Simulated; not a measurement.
`C[N](C)[GeH3]` + `CCN` → `CC[NH][GeH3]` + `CNC`  (ligand exchange at a Ge–N bond)

Program: an electronic-structure code. Geometries: PBE0-D4/def2-TZVP. ΔE: electronic, gas phase. CCSD(T)/CBS is the MP2 limit (def2-TZVPP, def2-QZVPP) plus CCSD(T) − MP2 in def2-TZVPP, frozen cores. Functionals use def2-TZVPP. For Ge outer-core shells are correlated without core-valence functions, which leaves a few kJ/mol of doubt a bond. Scalar relativity is left out up to krypton. One conformer a species, not always the lowest.

| level | ΔE (kJ/mol) |
| --- | --- |
| r2SCANh-D4 | -1.7 |
| B2PLYP | -2.9 |
| PBE-QIDH | -1.9 |
| CAM-B3LYP | -4.3 |
| RPA@PBE/def2-TZVPP | -0.6 |
| HF/def2-SVP | -7.0 |
| MP2/def2-SVP | -0.2 |
| MP2/def2-TZVPP | 0.4 |

(1) What does CCSD(T)/CBS give? (An estimate is asked.)

Largest T1 diagnostic among the species: 0.011.

## Answers

(1) The program gave: -0.6 kJ/mol. The listed levels differ from it by -1.1, -2.3, -1.3, -3.7, 0.0, -6.4, 0.4, 1.0 kJ/mol.

The D4 term adds +3.3 kJ/mol with B3LYP and +1.7 kJ/mol with PBE0; it sums over pairs of atoms, weighted by their polarisabilities, and B3LYP, whose exchange is more repulsive, gets the larger term. Leaving LDA and LC-ωPBE aside and taking each functional with its dispersion term where it has one, the values, not all of them listed here, spread over 3.1 kJ/mol, from B2PLYP to revPBE-D4. LDA lies +3.0 kJ/mol from PBE without D4. In def2-TZVPP, CCSD(T) changes the Hartree–Fock value by +7.1 kJ/mol (the triples alone add +1.1 kJ/mol) and MP2 changes it by +8.2 kJ/mol.

B3LYP here is the variant with VWN-RPA as its local correlation; programs differ in this.

CCSD(T)/CBS has its own doubt, a few kJ/mol and more with outer-core shells, so smaller differences from it don't rank the levels.

Wall times of runs on species here (10 to 13 atoms): revPBE-D4/def2-TZVPP single point (4 runs), 0.9 to 4.8 s each on 2 to 4 threads; PBE0-D4/def2-TZVP vibrational analysis (4 runs), 47 s to 3.4 min each on 2 to 4 threads, plus one NVIDIA H100 GPU for one of the runs. They ran on AMD EPYC 7R13 or Arm Neoverse V1 (where recorded). Some hosts and some GPUs were shared, and the program was a development build.
